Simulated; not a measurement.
Values are calculated unless marked as measured or tabulated.
Species: neutral copernicium. Configuration: [Rn] 5f14 6d10 7s2 (a chosen configuration; the ground configuration is not known). Code: a radial shooting solver on a logarithmic mesh with Libxc functionals. Model: Dirac Kohn-Sham, LDA (Slater exchange, Perdew-Wang correlation), spin-unpolarised, spherical densities, point nucleus.

Spin-orbit splittings of the eigenvalues, e(l+1/2) - e(l-1/2), with zeta = 2 splitting/(2l+1) and mean radii in bohr:

shell  occ.  splitting (eV)  zeta (eV)  <r> j=l-1/2  <r> j=l+1/2
2p        6           10900       7264      0.03116      0.04462
3p        6            2635       1757      0.09852       0.1225
3d       10           447.2      178.9       0.1044       0.1109
4p        6           750.5      500.3       0.2244       0.2684
4d       10           120.3      48.11       0.2597       0.2713
4f       14           35.37      10.11       0.2505       0.2559
5p        6           215.6      143.7       0.4602       0.5469
5d       10           30.23      12.09       0.5785       0.6044
5f       14           6.321      1.806       0.7036       0.7208
6p        6           44.41      29.61       0.9920        1.232
6d       10           3.195      1.278        1.667        1.829
7p        0           2.289      1.526        3.269        5.070

The run behind this took 0.34 s of wall time on one thread (processor not recorded).
